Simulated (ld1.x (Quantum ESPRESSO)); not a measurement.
Be: ultrasoft pseudisation with PBE, non-relativistic reference atom.

beryllium, ultrasoft, made with ld1.x (Quantum ESPRESSO) 7.5 (PBE, non-relativistic). Core none, reference 1s2 2s2 2p0. Waves: 1s (bound): rcut 0.65, rcutus 0.80 bohr; 2s (bound): rcut 0.65, rcutus 0.80 bohr; 2p (bound, empty): rcut 3.80, rcutus 4.65 bohr; 2p channel at 0.35 Ry: rcut 3.80, rcutus 4.65 bohr. Local part: all-electron potential smoothed inside 2.10 bohr (lloc = -1). Core correction: none. Augmentation charge: PSQ, inside the norm-conserving radii.

All-electron outer shells of the reference configuration (PBE, non-relativistic, ld1.x):

```tsv
shell	level (eV)	outermost node (bohr)	outermost maximum (bohr)
1s	-106.20	–	0.27
2s	-5.61	0.59	2.04
2p	-2.02	–	2.28
```

Calculated quality:

```
Configuration tests                       : test run stopped at test 4 of 7 (negative rho), 1 before it not solved; not counted: 1s2 2s0 2p0 (solver errors, printed error -101 eV)
Lowest eigenvalue of the overlap operator : -6.17 (p channel); it is negative, so in a basis up to 400 Ry S is not positive definite and the file is unfit for use
Density cutoff estimated by the generator : 648 Ry
```

The ghost test of this file was not conclusive. Its overlap operator is not positive definite in a basis up to 400 Ry (lowest eigenvalue p -6.17), so the file is unfit for use: the generalised eigenproblem breaks down once the basis is large enough, and its test numbers describe a broken file.

Generation and tests took about 1.8 s on one core of a shared server CPU.
